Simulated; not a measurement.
All-electron atom: Mg2+ in [He] 2s2 2p5 3d1 (not the ground configuration). All-electron calculation, scalar-relativistic Kohn-Sham, r2SCAN, spin-polarised, spherical densities, finite nucleus; open shells are filled with parallel spins first; meta-GGA in the generalised Kohn-Sham scheme; Fermi nuclear charge, rms radius 3.057 fm. Program: a radial shooting solver on a logarithmic mesh with Libxc functionals.

Normalised radial functions P(r) = r R(r), r in bohr:

r,2s up
0.005348,0.1077
0.007788,0.1520
0.01134,0.2116
0.01665,0.2904
0.02426,0.3837
0.03533,0.4832
0.05145,0.5643
0.07494,0.5801
0.1091,0.4620
0.159,0.1457
0.2315,-0.3691
0.3372,-0.9332
0.4911,-1.2584
0.7153,-1.1324
1.042,-0.6711
1.517,-0.2356
2.21,-0.0412
3.218,-0.0028
4.687,0.0000
6.827,0.0000
9.943,0.0000

2s up: eigenvalue -124.00 eV, 1 radial node at r = 0.179 bohr, <r> = 0.668 bohr, 90 % of the charge inside 1.05 bohr.

Run time: the calculation behind this took 0.11 s on one thread (processor not recorded).
